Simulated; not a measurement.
Neutral bohrium, 107 electrons, occupied as [Rn] 5f14 6d4 7s2 7p1 (not the ground configuration).

Calculated with a radial shooting solver on a logarithmic mesh with Libxc functionals: Dirac Kohn-Sham, PBE, spin-unpolarised, spherical densities, finite nucleus; open shells are shared between the two j in proportion to 2j + 1; Fermi nuclear charge, rms radius 5.97 fm (estimated from 0.836 A^(1/3) + 0.57 fm).

Energy parts (hartree):
part                        energy
total                  -41792.5178
kinetic                 56862.6232
electron-nucleus      -113145.8370
Hartree                 15131.2215
exchange-correlation     -640.5255

Orbitals (lengths in bohr, moments of r in powers of bohr):
orbital      occ.  eigenvalue (hartree)      <r>
1s1/2           2             -6219.829  0.01070
2s1/2           2             -1236.113  0.04394
2p1/2           2             -1201.563  0.03454
2p3/2           4             -893.2204  0.04705
3s1/2           2             -326.7006   0.1157
3p1/2           2             -310.0852   0.1074
3p3/2           4             -236.3246   0.1297
3d3/2           4             -210.2693   0.1108
3d5/2           6             -196.9549   0.1171
4s1/2           2             -90.69925   0.2487
4p1/2           2             -82.71344   0.2446
4p3/2           4             -62.09571   0.2859
4d3/2           4             -49.60533   0.2780
4d5/2           6             -46.11889   0.2894
4f5/2           6             -29.68188   0.2696
4f7/2           8             -28.67692   0.2749
5s1/2           2             -22.30369   0.4974
5p1/2           2             -18.84162   0.5080
5p3/2           4             -13.17712   0.5920
5d3/2           4              -8.12521   0.6345
5d5/2           6              -7.30469   0.6613
5f5/2           6              -1.51915   0.8208
5f7/2           8              -1.36895   0.8429
6s1/2           2              -3.67812    1.055
6p1/2           2              -2.53360    1.145
6p3/2           4              -1.51148    1.397
6d3/2         1.6              -0.29592    2.004
6d5/2         2.4              -0.22947    2.174
7s1/2           2              -0.33561    2.780
7p1/2    0.333333              -0.13605    3.592
7p3/2    0.666667              -0.06647    4.855

The highest occupied level is 7p3/2 at -1.809 eV. The density falls to 0.001 e/bohr^3 at r = 4.96 bohr. Summed over all electrons, <r^2> = 98.02 bohr^2, which gives a Langevin (diamagnetic) susceptibility term of -77.6 x 10^-6 cm^3/mol. The electron density at the nucleus is 2.244e+07 e/bohr^3.

Timing: the run behind this took 0.33 s of wall time on one thread (processor not recorded).
